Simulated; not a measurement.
# Molecular dynamics of BH₆O₂P

The input (input.yaml):

```yaml
crystal:
  periodic: [false, false, false]
  atoms:
    - { symbol: B, position_ang: [0.268263, 0.508135, 0.290253] }
    - { symbol: H, position_ang: [-1.018506, 0.725419, -0.470096] }
    - { symbol: O, position_ang: [1.269213, 1.25664, -0.293184] }
    - { symbol: O, position_ang: [0.110051, 0.599225, 1.648541] }
    - { symbol: H, position_ang: [-1.131313, -0.114422, -1.239801] }
    - { symbol: P, position_ang: [-0.304975, -1.286529, -0.540209] }
    - { symbol: H, position_ang: [1.364049, 1.144606, -1.241656] }
    - { symbol: H, position_ang: [0.654537, 1.311546, 2.004238] }
    - { symbol: H, position_ang: [0.186969, -2.65942, -0.498] }
    - { symbol: H, position_ang: [-1.398184, -1.4851, 0.33981] }
basis:
  gaussian: { orbitals: def2-SVP }
hamiltonian:
  xc: pbe0
md:
  timestep: 0.5
  n_steps: 200
  ensemble: nve
  temperature: 300.0
  initial_velocities: maxwell_boltzmann
  seed: 4214
```

Run as:

```bash
$ dft run input.yaml --threads 2 --pin off --max-ram 3072MiB --backend cpu --events-out ev --progress --plain --runs-dir out
```

It starts at the highest image of a converged band. Of that band: Neighbouring images differ by up to 2.0 eV, so the band resolves the path poorly. A vibrational analysis at the climbing image gives one clearly imaginary mode, 1534i cm⁻¹: a first-order saddle point.

Output, in part (one step line in 4, the closing report, with atoms numbered from 0):

```
md step     0: t =     0.00 fs  T =   300.0 K  F+E_penalty+E_count = -14141.16289379 eV  E_kin = 0.310224 eV  conserved = -14140.85266979 eV  (25 SCF iters)
md step     4: t =     2.00 fs  T =   224.9 K  F+E_penalty+E_count = -14141.08346658 eV  E_kin = 0.232597 eV  conserved = -14140.85086952 eV  (30 SCF iters)
md step     8: t =     4.00 fs  T =   197.4 K  F+E_penalty+E_count = -14141.05639081 eV  E_kin = 0.204141 eV  conserved = -14140.85224933 eV  (30 SCF iters)
md step    12: t =     6.00 fs  T =   111.0 K  F+E_penalty+E_count = -14140.96552756 eV  E_kin = 0.114750 eV  conserved = -14140.85077770 eV  (32 SCF iters)
md step    16: t =     8.00 fs  T =   144.8 K  F+E_penalty+E_count = -14141.00176277 eV  E_kin = 0.149779 eV  conserved = -14140.85198355 eV  (28 SCF iters)
md step    20: t =    10.00 fs  T =   159.7 K  F+E_penalty+E_count = -14141.01562326 eV  E_kin = 0.165147 eV  conserved = -14140.85047599 eV  (32 SCF iters)
md step    24: t =    12.00 fs  T =   356.9 K  F+E_penalty+E_count = -14141.22084536 eV  E_kin = 0.369100 eV  conserved = -14140.85174552 eV  (30 SCF iters)
md step    28: t =    14.00 fs  T =   650.5 K  F+E_penalty+E_count = -14141.52333988 eV  E_kin = 0.672671 eV  conserved = -14140.85066896 eV  (30 SCF iters)
md step    32: t =    16.00 fs  T =  1129.1 K  F+E_penalty+E_count = -14142.02025075 eV  E_kin = 1.167542 eV  conserved = -14140.85270898 eV  (30 SCF iters)
md step    36: t =    18.00 fs  T =  1449.8 K  F+E_penalty+E_count = -14142.35331480 eV  E_kin = 1.499199 eV  conserved = -14140.85411582 eV  (29 SCF iters)
md step    40: t =    20.00 fs  T =  1407.1 K  F+E_penalty+E_count = -14142.30864164 eV  E_kin = 1.455099 eV  conserved = -14140.85354286 eV  (29 SCF iters)
md step    44: t =    22.00 fs  T =  1147.4 K  F+E_penalty+E_count = -14142.03927996 eV  E_kin = 1.186550 eV  conserved = -14140.85272977 eV  (30 SCF iters)
md step    48: t =    24.00 fs  T =   839.6 K  F+E_penalty+E_count = -14141.71968096 eV  E_kin = 0.868167 eV  conserved = -14140.85151352 eV  (30 SCF iters)
md step    52: t =    26.00 fs  T =   721.2 K  F+E_penalty+E_count = -14141.59729491 eV  E_kin = 0.745793 eV  conserved = -14140.85150204 eV  (30 SCF iters)
md step    56: t =    28.00 fs  T =   889.0 K  F+E_penalty+E_count = -14141.77003140 eV  E_kin = 0.919250 eV  conserved = -14140.85078133 eV  (30 SCF iters)
md step    60: t =    30.00 fs  T =  1370.2 K  F+E_penalty+E_count = -14142.27011442 eV  E_kin = 1.416924 eV  conserved = -14140.85319054 eV  (30 SCF iters)
md step    64: t =    32.00 fs  T =  1743.4 K  F+E_penalty+E_count = -14142.65661151 eV  E_kin = 1.802847 eV  conserved = -14140.85376420 eV  (30 SCF iters)
md step    68: t =    34.00 fs  T =  1866.7 K  F+E_penalty+E_count = -14142.78413451 eV  E_kin = 1.930290 eV  conserved = -14140.85384416 eV  (30 SCF iters)
md step    72: t =    36.00 fs  T =  1732.2 K  F+E_penalty+E_count = -14142.64358364 eV  E_kin = 1.791267 eV  conserved = -14140.85231678 eV  (25 SCF iters)
md step    76: t =    38.00 fs  T =  1523.6 K  F+E_penalty+E_count = -14142.42892944 eV  E_kin = 1.575566 eV  conserved = -14140.85336393 eV  (30 SCF iters)
md step    80: t =    40.00 fs  T =  1200.8 K  F+E_penalty+E_count = -14142.09287161 eV  E_kin = 1.241756 eV  conserved = -14140.85111572 eV  (29 SCF iters)
md step    84: t =    42.00 fs  T =  1141.4 K  F+E_penalty+E_count = -14142.03193954 eV  E_kin = 1.180317 eV  conserved = -14140.85162259 eV  (30 SCF iters)
md step    88: t =    44.00 fs  T =  1314.0 K  F+E_penalty+E_count = -14142.21007158 eV  E_kin = 1.358800 eV  conserved = -14140.85127127 eV  (30 SCF iters)
md step    92: t =    46.00 fs  T =  1710.6 K  F+E_penalty+E_count = -14142.62193733 eV  E_kin = 1.768900 eV  conserved = -14140.85303710 eV  (28 SCF iters)
md step    96: t =    48.00 fs  T =  2035.9 K  F+E_penalty+E_count = -14142.95912036 eV  E_kin = 2.105246 eV  conserved = -14140.85387452 eV  (28 SCF iters)
md step   100: t =    50.00 fs  T =  2065.6 K  F+E_penalty+E_count = -14142.98970262 eV  E_kin = 2.136041 eV  conserved = -14140.85366136 eV  (29 SCF iters)
md step   104: t =    52.00 fs  T =  1853.5 K  F+E_penalty+E_count = -14142.76961557 eV  E_kin = 1.916670 eV  conserved = -14140.85294547 eV  (30 SCF iters)
md step   108: t =    54.00 fs  T =  1620.3 K  F+E_penalty+E_count = -14142.52678345 eV  E_kin = 1.675470 eV  conserved = -14140.85131303 eV  (26 SCF iters)
md step   112: t =    56.00 fs  T =  1578.0 K  F+E_penalty+E_count = -14142.48513581 eV  E_kin = 1.631744 eV  conserved = -14140.85339208 eV  (30 SCF iters)
md step   116: t =    58.00 fs  T =  1415.2 K  F+E_penalty+E_count = -14142.31564575 eV  E_kin = 1.463379 eV  conserved = -14140.85226681 eV  (30 SCF iters)
md step   120: t =    60.00 fs  T =  1394.0 K  F+E_penalty+E_count = -14142.29224198 eV  E_kin = 1.441486 eV  conserved = -14140.85075600 eV  (30 SCF iters)
md step   124: t =    62.00 fs  T =  1782.5 K  F+E_penalty+E_count = -14142.69637062 eV  E_kin = 1.843278 eV  conserved = -14140.85309222 eV  (30 SCF iters)
md step   128: t =    64.00 fs  T =  2099.0 K  F+E_penalty+E_count = -14143.02545322 eV  E_kin = 2.170494 eV  conserved = -14140.85495932 eV  (30 SCF iters)
md step   132: t =    66.00 fs  T =  1999.9 K  F+E_penalty+E_count = -14142.91970692 eV  E_kin = 2.068020 eV  conserved = -14140.85168702 eV  (30 SCF iters)
md step   136: t =    68.00 fs  T =  2000.5 K  F+E_penalty+E_count = -14142.92123613 eV  E_kin = 2.068677 eV  conserved = -14140.85255883 eV  (30 SCF iters)
md step   140: t =    70.00 fs  T =  1992.2 K  F+E_penalty+E_count = -14142.91336574 eV  E_kin = 2.060048 eV  conserved = -14140.85331754 eV  (30 SCF iters)
md step   144: t =    72.00 fs  T =  1811.5 K  F+E_penalty+E_count = -14142.72661930 eV  E_kin = 1.873236 eV  conserved = -14140.85338293 eV  (26 SCF iters)
md step   148: t =    74.00 fs  T =  1580.2 K  F+E_penalty+E_count = -14142.48425567 eV  E_kin = 1.634048 eV  conserved = -14140.85020769 eV  (30 SCF iters)
md step   152: t =    76.00 fs  T =  1782.8 K  F+E_penalty+E_count = -14142.69627760 eV  E_kin = 1.843508 eV  conserved = -14140.85276939 eV  (30 SCF iters)
md step   156: t =    78.00 fs  T =  1981.9 K  F+E_penalty+E_count = -14142.90363705 eV  E_kin = 2.049444 eV  conserved = -14140.85419287 eV  (29 SCF iters)
md step   160: t =    80.00 fs  T =  1923.0 K  F+E_penalty+E_count = -14142.84019727 eV  E_kin = 1.988485 eV  conserved = -14140.85171276 eV  (30 SCF iters)
md step   164: t =    82.00 fs  T =  1987.9 K  F+E_penalty+E_count = -14142.90826010 eV  E_kin = 2.055606 eV  conserved = -14140.85265421 eV  (30 SCF iters)
md step   168: t =    84.00 fs  T =  2054.7 K  F+E_penalty+E_count = -14142.97742354 eV  E_kin = 2.124769 eV  conserved = -14140.85265496 eV  (30 SCF iters)
md step   172: t =    86.00 fs  T =  2075.6 K  F+E_penalty+E_count = -14142.99999875 eV  E_kin = 2.146340 eV  conserved = -14140.85365844 eV  (30 SCF iters)
md step   176: t =    88.00 fs  T =  1890.8 K  F+E_penalty+E_count = -14142.80719855 eV  E_kin = 1.955189 eV  conserved = -14140.85200915 eV  (30 SCF iters)
md step   180: t =    90.00 fs  T =  1782.8 K  F+E_penalty+E_count = -14142.69556446 eV  E_kin = 1.843580 eV  conserved = -14140.85198417 eV  (30 SCF iters)
md step   184: t =    92.00 fs  T =  1843.8 K  F+E_penalty+E_count = -14142.75919996 eV  E_kin = 1.906615 eV  conserved = -14140.85258528 eV  (30 SCF iters)
md step   188: t =    94.00 fs  T =  1965.5 K  F+E_penalty+E_count = -14142.88512883 eV  E_kin = 2.032471 eV  conserved = -14140.85265774 eV  (29 SCF iters)
md step   192: t =    96.00 fs  T =  2040.1 K  F+E_penalty+E_count = -14142.96267874 eV  E_kin = 2.109656 eV  conserved = -14140.85302240 eV  (29 SCF iters)
md step   196: t =    98.00 fs  T =  2018.1 K  F+E_penalty+E_count = -14142.93917768 eV  E_kin = 2.086911 eV  conserved = -14140.85226705 eV  (29 SCF iters)
md step   200: t =   100.00 fs  T =  2010.4 K  F+E_penalty+E_count = -14142.93179435 eV  E_kin = 2.078937 eV  conserved = -14140.85285733 eV  (26 SCF iters)
Total energy: -14142.93182170 eV, -519.7431580241 hartree
Atom 0 at     0.803060     1.904568     1.017787 Å, force    -0.468940    -2.324828    -0.003296 eV/Å
Atom 1 at     1.182232     2.759439     1.674662 Å, force     0.781395     1.649728     0.607902 eV/Å
Atom 2 at     1.024548     1.618136    -0.277346 Å, force     0.114645     0.528707    -1.184632 eV/Å
Atom 3 at     0.131467     0.917246     1.671437 Å, force    -1.497445    -0.165045    -0.814927 eV/Å
Atom 4 at     0.180043    -2.569153    -2.049667 Å, force     0.641396     0.168617     1.378569 eV/Å
Atom 5 at    -0.433648    -2.061218    -0.790455 Å, force    -1.144121    -0.919966    -2.108655 eV/Å
Atom 6 at     1.435543     2.269553    -0.852054 Å, force     0.049543     0.112154     0.258887 eV/Å
Atom 7 at    -0.410864     0.446993     0.976663 Å, force     1.052405     0.176639     1.093955 eV/Å
Atom 8 at    -0.455776    -3.241470     0.017302 Å, force     0.588805    -0.164516    -0.229450 eV/Å
Atom 9 at    -1.511630    -2.699067    -1.599888 Å, force    -0.117682     0.938510     1.001647 eV/Å
Dipole moment:     0.020273    -0.013414    -0.501479 e Å
```

The run went to its last step. The conserved energy stayed within 0.27 meV per atom of its start (net change -0.019 meV per atom), so the integration is sound. The system heated up, since it started high on the potential surface and ran downhill. A run of 0.1 ps of so small a system gives no equilibrium averages. The orbitals stay closed-shell, which can raise the energy where a bond breaks towards radicals; this wasn't checked here.

The step under study would form B1–P6, H2–H5 and break B1–H2, H5–P6. These pairs go: B1–P6 2.06 → 4.53 Å, H2–H5 1.14 → 6.58 Å, B1–H2 1.51 → 1.14 Å, H5–P6 1.60 → 1.49 Å. In the last frame they stand as before the step (other bonds may differ from the relaxed reactants and products). It ends as BH3O2 + H3P. Pairs count as bonded within 1.25 times the sum of covalent radii (0.12 Å more for H–H).

Last frame:

```xyz
10
Properties=species:S:1:pos:R:3
B 0.803 1.905 1.018
H 1.182 2.759 1.675
O 1.024 1.618 -0.277
O 0.132 0.917 1.671
H 0.180 -2.569 -2.050
P -0.434 -2.061 -0.790
H 1.435 2.270 -0.852
H -0.411 0.447 0.977
H -0.456 -3.241 0.017
H -1.512 -2.699 -1.600
```

The run took 9.8 min on 2 threads of Arm Neoverse N1, on a shared host, peak memory 0.17 GiB.
